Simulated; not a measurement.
Trial structure: C2H9FSi2 (intended: SMILES CC[SiH2][SiH2]F), every atom displaced at random, sigma 0.45 A.

```xyz
14

C     -1.8843    -0.2875    -0.0176
C     -1.0427    -0.4931    -0.5736
Si    -0.3326     0.3242     0.6515
Si     2.5521     0.0650    -0.6162
F      2.3930    -1.4002     1.2895
H     -1.3141     0.9690    -1.4782
H     -2.3899     0.4012     1.1811
H     -2.8093    -0.8001     0.6110
H     -0.3184    -1.6223     1.2775
H     -0.4032    -0.9687    -1.2103
H      0.1988     1.2065     1.1692
H      0.2836     1.9543    -0.3979
H      1.9706     1.5584    -0.1415
H      3.0964    -0.9066    -1.7445
```
Charge 0, spin multiplicity 1.

Calculation: PBE0/def2-TZVP, restricted as run.

After 36 energy evaluations the energy has fallen by 600.6 kcal/mol and it ends as a complex of FH5Si2 + C2H4 (closest contact H10···H14 3.1 Å), SMILES C=C.F[SiH2][SiH3]. Against the start: No longer counted as bonds: C1–Si3 (1.80 → 4.04 Å), C2–Si3 (1.63 → 4.36 Å). Newly counted as bonds: C1–H7 (1.47 → 1.08 Å), C2–H6 (1.74 → 1.08 Å), Si3–Si4 (3.16 → 2.34 Å), Si3–H9 (2.04 → 1.49 Å), Si3–H12 (2.03 → 1.49 Å), Si4–F5 (2.41 → 1.61 Å). The end point (C1): very flat minimum (lowest mode 8i cm⁻¹; its symmetry is not resolved).

Final geometry:
```xyz
14

C     -2.4016    -0.4570    -0.4934
C     -1.7784    -0.4571    -1.6611
Si     0.8129     0.7365     1.6338
Si     2.2803    -0.0287    -0.0261
F      3.2592    -1.1429     0.5953
H     -1.6786     0.4462    -2.2534
H     -2.8372     0.4465    -0.0804
H     -2.5051    -1.3610     0.0970
H     -0.0611    -0.3596     2.1270
H     -1.3455    -1.3611    -2.0757
H      1.5924     1.2854     2.7762
H     -0.0316     1.8219     1.0663
H      3.1299     1.0801    -0.5360
H      1.5642    -0.6493    -1.1696
```

Another start of this set ends 34.2 kcal/mol lower at this level (the intended structure, SMILES CC[SiH2][SiH2]F; C1). Distances between the pieces and their soft modes are only loosely converged. Bonds are judged by distance (1.2 times the sum of covalent radii, 1.32 for bridging hydrogen, 1.5 where pieces are held stiffly; atoms across a flat four-ring of two O, N, S or halogen bridges, and doubly bridged s-block atoms, are not joined).

The first relaxation and Hessian took about 15 core-minutes (a rough figure).
